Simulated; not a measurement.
`C[Se]BCl` + `CC(=O)O` → `CC(=O)OBCl` + `C[SeH]`  (ligand exchange at a B–Se bond)

Computed with an electronic-structure code on PBE0-D4/def2-TZVP structures; ΔE is electronic, products minus reactants. CBS: MP2 limit from def2 TZ/QZ plus the TZ coupled-cluster correction, frozen cores. Functionals use def2-TZVPP. B3LYP here is the variant with VWN-RPA as its local correlation; programs differ in this. For Se outer-core shells are correlated without core-valence functions, which leaves a few kJ/mol of doubt a bond. Scalar relativity is left out up to krypton. One conformer a species, not always the lowest.

`C[Se]BCl`:

Cartesian coordinates in Å:
```
C 0.798 0.497 1.001
Se -0.389 -1.006 0.628
B -0.918 -0.573 -1.148
Cl -2.021 -1.624 -2.001
H 1.791 0.111 1.221
H 0.832 1.146 0.129
H 0.412 1.042 1.859
H -0.506 0.406 -1.688
```

`CC(=O)O`:

Cartesian coordinates in Å:
```
C 0.352 -0.813 -0.371
C 0.078 0.547 0.188
O 0.888 1.417 0.356
O -1.223 0.702 0.498
H 0.063 -1.576 0.355
H -0.251 -0.972 -1.267
H 1.408 -0.903 -0.609
H -1.316 1.598 0.850
```

`CC(=O)OBCl`:

Z-matrix (Å, degrees):
```
C
C 1 1.491
H 1 1.092 2 109.3
H 1 1.087 2 109.9 3 -121.3
H 1 1.092 2 109.7 3 117.1
O 2 1.190 1 126.8 3 120.3
O 2 1.380 1 110.6 3 -57.9
B 7 1.361 2 122.1 1 -158.6
Cl 8 1.745 7 116.7 2 -172.6
H 8 1.186 7 123.0 2 9.5
```

`C[SeH]`:

Z-matrix (Å, degrees):
```
C
Se 1 1.949
H 1 1.088 2 110.6
H 1 1.087 2 110.6 3 -123.3
H 1 1.089 2 106.0 3 118.4
H 2 1.468 1 95.4 3 61.7
```

CCSD(T)/CBS gives -19.2 kJ/mol.

Another level gave -27.5 kJ/mol. Which?
A. B3LYP/def2-TZVPP
B. CAM-B3LYP-D4/def2-TZVPP
C. r2SCANh-D4/def2-TZVPP
D. CCSD(T)/def2-TZVPP

A. B3LYP -27.5, CAM-B3LYP-D4 -32.2, CCSD(T)/def2-TZVPP -22.7, r2SCANh-D4 -18.0 kJ/mol.

Largest T1 diagnostic among the species: 0.015.

Leaving LDA and LC-ωPBE aside and taking each functional with its dispersion term where it has one, the values, not all of them listed here, spread over 23.6 kJ/mol, from CAM-B3LYP-D4 to revPBE-D4. From BLYP to BHLYP (50 % exact exchange), in def2-TZVPP and without D4, ΔE moves by −9.7 kJ/mol.

CCSD(T)/CBS has its own doubt, a few kJ/mol and more with outer-core shells, so smaller differences from it don't rank the levels.

Wall-clock times of runs on species here (6 to 10 atoms): revPBE-D4/def2-TZVPP single point (4 runs), 0.85 to 1.8 s each; PBE0-D4/def2-TZVPP single point (4 runs), 1.1 to 2.4 s each; CAM-B3LYP-D4/def2-TZVPP single point (4 runs), 1.3 to 3 s each; B3LYP-D4/def2-TZVPP single point (4 runs), 1.5 to 3.8 s each; PBE0-D4/def2-TZVP relaxation (4 runs), 9.5 to 76 s each; PBE0-D4/def2-TZVP vibrational analysis (4 runs), 43 s to 2.2 min each. They ran on 2 to 4 threads of Arm Neoverse V1 or Intel Xeon at 2.6 GHz (where recorded). Some hosts were shared, and the program was a development build.
